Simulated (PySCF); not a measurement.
This PySCF input asks for the NMR shieldings of SMILES CC(=S)/C=[CH]/[GeH2][SiH3], C₄H₁₀GeSSi; the geometry comes from GFN2-xTB.

```python
import basis_set_exchange as bse
import numpy as np
from pyscf import gto, dft
from pyscf.prop import nmr

atoms = """
C    -3.322472   -0.817618    0.576016
C    -2.230472   -0.317861   -0.310494
S    -2.461157   -0.201906   -1.929137
C    -0.991928    0.056257    0.324775
C     0.067805    0.570112   -0.314877
Ge    1.761007    1.035621    0.521152
Si    3.590002   -0.195556   -0.290326
H    -2.963769   -1.643467    1.191028
H    -4.175606   -1.146533   -0.011320
H    -3.641407   -0.020918    1.249777
H    -0.947244   -0.092917    1.398402
H    -0.022469    0.701386   -1.388085
H     1.897678    2.524514    0.305712
H     1.501306    0.938005    2.007343
H     3.161263   -1.039908   -1.404870
H     4.130006   -1.046164    0.769927
H     4.640460    0.708980   -0.756548
"""
names = dict.fromkeys(["C", "S", "Ge", "Si", "H"], "pcSseg-1")
basis = {el: gto.basis.parse(bse.get_basis(n, elements=[el], fmt="nwchem")) for el, n in names.items()}
mol = gto.M(atom=atoms, basis=basis, charge=0, verbose=0)
mf = dft.RKS(mol, xc="PBE0")
mf.grids.level = 2
mf.grids.alignment = dft.numint.BLKSIZE   # the property module wants whole blocks of grid points
mf.conv_tol = 1e-9
mf.kernel()

calc = nmr.RKS(mf)   # GIAO
C = mf.mo_coeff
Co = C[:, mf.mo_occ > 0]
resp = mf.gen_response(singlet=True, hermi=2)
def vind(x):   # induced exchange potential for any number of trial vectors
    d = np.einsum("pi,xij,qj->xpq", C, 2 * x.reshape(-1, C.shape[1], Co.shape[1]), Co, optimize=True)
    return np.einsum("xpq,pi,qj->xij", resp(d - d.transpose(0, 2, 1)), C, Co, optimize=True).ravel()
mo1, _ = nmr.rhf.solve_mo1(calc, with_cphf=vind)
sigma = calc.kernel(mo1)
for i, s in enumerate(sigma):   # ppm
    print("%2d %-2s %9.2f" % (i, mol.atom_pure_symbol(i), np.trace(s) / 3))
```

Problem. What are the results?

Solution. 
```
 0 C     142.50
 1 C     -65.09
 2 S    -479.29
 3 C      38.11
 4 C      26.69
 5 Ge   1584.90
 6 Si    462.57
 7 H      28.86
 8 H      28.37
 9 H      28.79
10 H      24.27
11 H      23.49
12 H      27.47
13 H      27.64
14 H      28.13
15 H      28.09
16 H      28.02
```

These numbers come from an equivalent density-fitted implementation of the same equations, which agrees with the script to about 0.01 ppm for H and up to a few tenths of a ppm for heavy atoms, so last digits may differ.

Relativistic effects, spin–orbit coupling among them, are left out; they matter for Ge and for the light atoms bonded to it.

Size and cost of the density-fitted run: 207 basis functions, 54 s wall time on 1 thread of an Arm Neoverse V1, shared host; peak memory 0.93 GiB.
